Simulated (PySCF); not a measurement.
CaCl (SMILES [Cl][Ca+]), charge +1, singlet, at a GFN2-xTB geometry (such geometries of metal compounds can be far from the true shape).

Here is a job for PySCF.
```python
from pyscf import gto, scf, dft

mol = gto.Mole()
mol.atom = '''
    Ca   -0.00000000   -0.00000000   -1.06248471
    Cl    0.00000000    0.00000000    1.24998201
'''
mol.basis = 'def2-sv(p)'
mol.charge = 1
mol.verbose = 4
mol.build()

mf = dft.RKS(mol)
mf.xc = 'm06l'
mf.kernel()
```

### Question
What does this run give for the total energy, number of basis functions, Mulliken (on the basis functions themselves) charges in atom order?

### Answer

```json
{
 "total_energy": "-1137.4059 Eh",
 "number_of_basis_functions": "42",
 "Mulliken (on the basis functions themselves) charges in atom order": "Ca1 1.37, Cl2 -0.37"
}
```
